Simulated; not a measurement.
BC₇. Charge 0, multiplicity 2. Geometry PBE-D4/def2-SVP, basis def2-TZVP.

```xyz
8

B     1.003    0.173    0.838
C    -0.242   -0.369    1.561
C    -1.300   -0.633   -0.764
C     0.900   -1.294    0.385
C    -0.944    0.469   -1.286
C     0.073    1.331   -0.975
C     1.003    1.381   -0.112
C    -0.493   -1.057    0.352
```

```json
{"run": "A", "HOMO (eV)": "-6.09", "LUMO (eV)": "-4.81"}
{"run": "B", "HOMO (eV)": "-7.36", "LUMO (eV)": "-3.74"}
{"run": "C", "HOMO (eV)": "-6.48", "LUMO (eV)": "-4.52"}
{"run": "D", "HOMO (eV)": "-6.15", "LUMO (eV)": "-5.19"}
```

Another isomer (doublet) lies 3.22 eV lower at PBE0-D4/def2-TZVP; other spin states weren't run for this one.

HOMO and LUMO are taken over both spins.

Question: The runs used LDA (SPW92), PBE, PBE0, r2SCAN. Estimate which is which.

Answer: A PBE (0 % exact exchange); B PBE0 (25 % exact exchange); C r2SCAN (0 % exact exchange); D LDA (SPW92) (0 % exact exchange). Exact exchange lowers occupied and raises empty levels; among semilocal functionals meta-GGAs tend to open the gap a little, and such runs are hard to tell apart. The gap grows from 0.96 eV (LDA (SPW92)) to 3.62 eV (PBE0).

Cost: 4 timed runs behind this (inputs of 8 atoms) needed 2.5 to 25 s of wall time each, on 4 threads of Arm Neoverse V2. Among them: PBE-D4/def2-TZVP single point, 5.5 s; PBE0-D4/def2-TZVP single point, 17 s. This isn't a like-for-like benchmark. The hosts were shared, so the times are rough. The program was a development build.
